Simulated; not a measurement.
## Nudged elastic band run: LiCd₁₂

Input:

```yaml
crystal:
  lattice:
    - [5.96, 0.0, 0.0]
    - [-4.47, 7.742267, 0.0]
    - [0.0, 0.0, 5.62028]
  atoms:
    - { symbol: Cd, position: [-0.05373339, -0.05410003, 0.03301842] }
    - { symbol: Cd, position: [0.19270512, 0.27641389, 0.5808945] }
    - { symbol: Cd, position: [0.06444791, 0.32794609, 0.10102119] }
    - { symbol: Cd, position: [0.18715283, 0.61702352, 0.41544433] }
    - { symbol: Cd, position: [-0.04095523, 0.60707424, -0.11670672] }
    - { symbol: Cd, position: [0.25573566, 0.94906171, 0.60712216] }
    - { symbol: Cd, position: [0.40827425, -0.08272476, 0.12038961] }
    - { symbol: Cd, position: [0.69474576, 0.29217132, 0.48745668] }
    - { symbol: Cd, position: [0.49684019, 0.27094096, 0.00330102] }
    - { symbol: Cd, position: [0.66434498, 0.58837722, 0.33651244] }
    - { symbol: Cd, position: [0.47860283, 0.63086923, -0.14302897] }
    - { symbol: Cd, position: [0.74886699, 0.91498163, 0.50530284] }
    - { symbol: Li, position: [0.73749491, 0.11379817, 0.81834691] }
basis:
  ecutwfc: 420.0
kpoints:
  mp_grid: { grid: [3, 2, 3] }
hamiltonian:
  xc: pbe
scf:
  occupations: { method: gaussian, width: 0.1 }
  lower_state_search: "off"
neb:
  images: 7
  f_tol: 0.05
  initial_path: idpp
  max_iterations: 76
  spring: 2.0
  final_atoms:
    - { symbol: Cd, position: [-0.04325641, -0.01404861, -0.15216277] }
    - { symbol: Cd, position: [0.24703694, 0.2427803, 0.49373697] }
    - { symbol: Cd, position: [0.17861315, 0.35482825, -0.03106031] }
    - { symbol: Cd, position: [0.09556747, 0.52563725, 0.40332199] }
    - { symbol: Cd, position: [0.05058713, 0.64040197, -0.10700136] }
    - { symbol: Cd, position: [0.03415357, 0.87992928, 0.37110952] }
    - { symbol: Cd, position: [0.42032279, -0.01977028, 0.00783855] }
    - { symbol: Cd, position: [0.70907048, 0.23528742, 0.65198706] }
    - { symbol: Cd, position: [0.63244564, 0.3427511, 0.12894663] }
    - { symbol: Cd, position: [0.61679929, 0.58232831, 0.60896412] }
    - { symbol: Cd, position: [0.57006205, 0.69581377, 0.09846783] }
    - { symbol: Cd, position: [0.4856547, 0.86631507, 0.53276982] }
    - { symbol: Li, position: [0.83352961, 0.1100344, 0.25114967] }
  order_check: true
```

Command:

```bash
$ dft run input.yaml --threads 4 --pin off --max-ram 10240MiB --backend cpu --events-out ev --progress --plain --runs-dir out
```

Output, in part (warnings, iteration lines):

```
NEB end point (image 0): max|allowed force component| = 6.922e-3 eV/Å (the criterion of neb.relax_end_points is 1.000e-2)
NEB end point (image 8): max|allowed force component| = 2.080e-2 eV/Å (the criterion of neb.relax_end_points is 1.000e-2)
NEB iter   1: max|band force component| = 1.433e0 eV/Å  barrier→ = 3.1677 eV  barrier← = 2.9560 eV  Δτ_max = 0.2000 Å  (67 SCF iters)
NEB iter   2: max|band force component| = 9.332e-1 eV/Å  barrier→ = 2.2017 eV  barrier← = 1.9900 eV  Δτ_max = 0.1945 Å  (54 SCF iters)
NEB iter   3: max|band force component| = 5.672e-1 eV/Å  barrier→ = 1.5249 eV  barrier← = 1.3132 eV  Δτ_max = 0.1966 Å  (51 SCF iters)
NEB iter   4: max|band force component| = 5.758e-1 eV/Å  barrier→ = 1.1059 eV  barrier← = 0.8942 eV  Δτ_max = 0.1984 Å  (52 SCF iters)
NEB iter   5: max|band force component| = 4.157e-1 eV/Å  barrier→ = 0.8815 eV  barrier← = 0.6698 eV  CI = image 3  Δτ_max = 0.1977 Å  (53 SCF iters)
NEB iter   6: max|band force component| = 1.956e-1 eV/Å  barrier→ = 0.7596 eV  barrier← = 0.5479 eV  CI = image 3  Δτ_max = 0.1999 Å  (52 SCF iters)
NEB iter   7: max|band force component| = 3.000e-1 eV/Å  barrier→ = 0.7102 eV  barrier← = 0.4985 eV  CI = image 3  Δτ_max = 0.0995 Å  (54 SCF iters)
NEB iter   8: max|band force component| = 1.365e-1 eV/Å  barrier→ = 0.6576 eV  barrier← = 0.4459 eV  CI = image 3  Δτ_max = 0.1980 Å  (51 SCF iters)
[... lines left out ...]
NEB iter  76: max|band force component| = 3.170e-1 eV/Å  barrier→ = 0.5390 eV  barrier← = 0.3273 eV  CI = image 3  Δτ_max = 0.1008 Å  (35 SCF iters)
Error: NEB band did not converge after 76 iterations: max|band force component| = 3.17e-1 eV/Å (threshold 5.0e-2); raise `neb.max_iterations` in a new run, which can start from the last band evaluated (`neb.initial_path`, with `crystal.atoms` and `neb.final_atoms` set to its first and last images), …
```

The run ended unconverged. The band didn't meet its force threshold, so its energies are provisional: the largest band force was still 0.32 eV/Å, and over the last iterations the top stayed at 0.54 eV. Neighbouring images lie up to 5.5 Å apart, so the band is torn or far too coarse. Inner images lie below an end point, which means an intermediate or an end that isn't the lowest structure nearby. Limits of this set-up: coarse k mesh.

Final band (atoms are numbered from 1 in the order of the input):

```csv
image,path coordinate (Å),energy (eV),Cd1–Cd9 (Å),Cd2–Cd11 (Å),Cd2–Cd12 (Å)
0,0.00,0.00,3.12,3.15,3.01
1,2.91,-0.21,3.02,3.00,3.04
2,5.82,0.05,3.07,3.17,3.27
3,8.73,0.54,3.26,3.68,4.03
4,14.20,0.01,2.94,3.05,3.73
5,19.73,0.13,2.95,2.78,3.79
6,25.24,0.14,2.68,3.22,3.07
7,30.72,0.13,2.76,3.40,4.74
8,36.23,0.21,4.01,4.15,4.09
```

Time of the run: 40 min on 4 threads of Intel(R) Xeon(R) 6975P-C (Granite Rapids), with other jobs on the host, peak memory 3.2 GiB.
